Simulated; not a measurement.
Reaction (formal hydrolysis of the Sc–N bond): `[CH3][Sc]([CH3])[NH2]` + H₂O → `[CH3][Sc]([CH3])[OH]` + NH₃

Gas-phase electronic energies from the program, PBE0-D4/def2-TZVP geometries. CCSD(T)/CBS adds triple-zeta CCSD(T) − MP2 to the extrapolated MP2 energy (def2 sets, frozen cores). This one scheme is used for every species. DFT in def2-TZVPP. B3LYP here is the variant with VWN-RPA as its local correlation; programs differ in this. For Sc outer-core shells are correlated without core-valence functions, which leaves a few kJ/mol of doubt a bond. Scalar relativity is left out up to krypton. Each species was taken in one conformer, which may not be the lowest.

`[CH3][Sc]([CH3])[NH2]`:

```xyz
12

C    -1.141   -0.176   -1.732
Sc    0.214    0.136   -0.031
C    -0.298   -0.747    1.915
N     1.864    1.205   -0.241
H    -2.182   -0.308   -1.405
H    -0.878   -1.085   -2.293
H    -1.132    0.647   -2.458
H     0.473   -1.444    2.272
H    -0.407    0.012    2.703
H    -1.242   -1.307    1.880
H     2.182    1.659   -1.090
H     2.547    1.408    0.480
```

H₂O:

Cartesian coordinates in Å:
```
O -0.129 0.297 -0.215
H 0.747 -0.094 -0.227
H -0.617 -0.204 0.442
```

`[CH3][Sc]([CH3])[OH]`:

```xyz
11

C    -1.517    0.351    1.211
Sc    0.034    0.398   -0.343
C     1.469   -1.264   -0.390
O     0.111    1.779   -1.585
H    -1.470    1.215    1.887
H    -2.534    0.349    0.795
H    -1.425   -0.548    1.836
H     2.493   -0.968   -0.649
H     1.176   -2.026   -1.126
H     1.513   -1.775    0.582
H     0.149    2.489   -2.219
```

NH₃:

Cartesian coordinates in Å:
```
N 0.156 0.021 0.234
H 0.207 -0.906 -0.170
H -0.822 0.213 0.415
H 0.460 0.673 -0.479
```

CCSD(T)/CBS gives -74.1 kJ/mol.

(1) Another level gave -79.8 kJ/mol. Which?
A. CAM-B3LYP/def2-TZVPP
B. revPBE-D4/def2-TZVPP
C. B3LYP/def2-TZVPP
D. LDA (SPW92)/def2-TZVPP

Largest T1 diagnostic among the species: 0.013.

Answers

(1) A. CAM-B3LYP -79.8, LDA (SPW92) -70.9, B3LYP -75.5, revPBE-D4 -66.3 kJ/mol.

At CCSD(T), def2-SVP lies −16.8 kJ/mol from the extrapolated value and def2-TZVPP −1.6 kJ/mol. From BLYP to BHLYP (50 % exact exchange), in def2-TZVPP and without D4, ΔE moves by −5.4 kJ/mol.

CCSD(T)/CBS has its own doubt, a few kJ/mol and more with outer-core shells, so smaller differences from it don't rank the levels.

Wall times of runs on species here (3 to 12 atoms): revPBE-D4/def2-TZVPP single point (4 runs), 0.2 to 2.7 s each; PBE0-D4/def2-TZVPP single point (4 runs), 0.2 to 3.7 s each; PBE-D4/def2-TZVPP single point (4 runs), 0.25 to 3.3 s each; PBE0-D4/def2-TZVP relaxation (4 runs), 0.8 to 40 s each; PBE0-D4/def2-TZVP vibrational analysis (4 runs), 0.8 s to 2.8 min each; CCSD(T)/def2-TZVPP single point (4 runs), 0.3 s to 4.2 min each. They ran on 2 to 4 threads of various AMD EPYC and Arm Neoverse processors (where recorded). Some hosts were shared, so the times are rough. The program was a development build.
